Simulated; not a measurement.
Values are calculated unless marked as measured or tabulated.
The gadolinium ion Gd0.5+, configuration [Xe] 4f6 5d1.5 6s2 (fractional occupations, a model configuration).

Level of theory: Dirac Kohn-Sham, BLYP, spin-unpolarised, spherical densities, finite nucleus; open shells are shared between the two j in proportion to 2j + 1; Fermi nuclear charge, rms radius 5.1569 fm (a radial shooting solver on a logarithmic mesh with Libxc functionals).

Energy parts (eV):
part                      energy
total                 -306934.59
kinetic                334677.61
electron-nucleus      -753247.22
Hartree                118439.94
exchange-correlation    -6804.92

Orbitals (lengths in bohr, moments of r in powers of bohr; <r^-3> diverges for s and p1/2; r(max) is where P^2 peaks):
\begin{tabular}{lrrrr}
orbital & occ. & eigenvalue (eV) & r(max) & <r^-3> \\ \hline
1s1/2 & 2 & -50059.50 & 0.01392 & - \\
2s1/2 & 2 & -8271.712 & 0.07918 & - \\
2p1/2 & 2 & -7855.920 & 0.05981 & - \\
2p3/2 & 4 & -7159.893 & 0.06563 & 9905 \\
3s1/2 & 2 & -1843.837 & 0.2245 & - \\
3p1/2 & 2 & -1663.468 & 0.2117 & - \\
3p3/2 & 4 & -1520.741 & 0.2240 & 2099 \\
3d3/2 & 4 & -1208.850 & 0.1780 & 352.6 \\
3d5/2 & 6 & -1177.761 & 0.1815 & 313.4 \\
4s1/2 & 2 & -380.8594 & 0.5156 & - \\
4p1/2 & 2 & -310.5555 & 0.5197 & - \\
4p3/2 & 4 & -278.5623 & 0.5458 & 471.7 \\
4d3/2 & 4 & -162.5677 & 0.5529 & 67.60 \\
4d5/2 & 6 & -156.7522 & 0.5613 & 59.29 \\
5s1/2 & 2 & -57.2211 & 1.182 & - \\
5p1/2 & 2 & -37.2685 & 1.280 & - \\
5p3/2 & 4 & -32.5627 & 1.353 & 68.48 \\
4f5/2 & 2.57143 & -19.6929 & 0.5569 & 8.851 \\
4f7/2 & 3.42857 & -18.8784 & 0.5614 & 8.553 \\
5d3/2 & 0.6 & -7.3097 & 1.800 & 4.554 \\
6s1/2 & 2 & -7.2883 & 3.127 & - \\
5d5/2 & 0.9 & -6.9297 & 1.841 & 3.886 \\
\end{tabular}

The highest occupied level is 5d5/2 at -6.930 eV. Summed over all electrons, <r^2> = 73.12 bohr^2, which gives a Langevin (diamagnetic) susceptibility term of -57.9 x 10^-6 cm^3/mol.

Time and hardware: the calculation behind this needed 0.17 s of wall time on one thread (processor not recorded).
